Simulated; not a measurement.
Reaction (hydrogenolysis of a B–C bond): `BCBCC#C` + H₂ → `BCC#C` + `BC`

Isolated molecules relaxed with PBE0-D4/def2-TZVP; ΔE leaves out vibrations. CBS: MP2 limit from def2 TZ/QZ plus the TZ coupled-cluster correction, frozen cores. This one scheme is used for every species. Functionals use def2-TZVPP. B3LYP here is the variant with VWN-RPA as its local correlation; programs differ in this. One conformer a species, not always the lowest.

Task: Is it downhill or uphill in electronic energy at CCSD(T)/CBS, and by how much? (Estimate.)

Result: the program gave: Uphill: ΔE = +5.4 kJ/mol.

Task: What do these levels give: CAM-B3LYP-D4, PBE-QIDH, revPBE, PBE0, B3LYP, CCSD(T)/def2-TZVPP? (An estimate is asked.)

Result: The calculation gave: CAM-B3LYP-D4 -11.5, PBE-QIDH 17.9, revPBE 19.4, PBE0 21.3, B3LYP -21.2, CCSD(T)/def2-TZVPP 5.3 kJ/mol.

Largest T1 diagnostic among the species: 0.016.

From r2SCAN to r2SCAN0 (25 % exact exchange), in def2-TZVPP and without D4, ΔE moves by −14.3 kJ/mol. Leaving LDA and LC-ωPBE aside and taking each functional with its dispersion term where it has one, the values, not all of them listed here, spread over 83.0 kJ/mol, from BHLYP-D4 to revPBE-D4. LDA lies +49.4 kJ/mol from PBE without D4. The D4 term adds +20.7 kJ/mol with B3LYP and +10.9 kJ/mol with PBE0; it sums over pairs of atoms, weighted by their polarisabilities, and B3LYP, whose exchange is more repulsive, gets the larger term.

Wall times of runs on species here (2 to 14 atoms): revPBE-D4/def2-TZVPP single point (4 runs), 0.1 to 2.6 s each; PBE-D4/def2-TZVPP single point (4 runs), 0.1 to 3.4 s each; B3LYP-D4/def2-TZVPP single point (4 runs), 0.1 to 6.5 s each; PBE0-D4/def2-TZVP vibrational analysis (4 runs), 0.15 s to 4.3 min each. They ran on 2 to 4 threads of Arm Neoverse V1 or Intel Xeon Platinum 8581C (where recorded). Some hosts were shared with other jobs. The program was a development build.
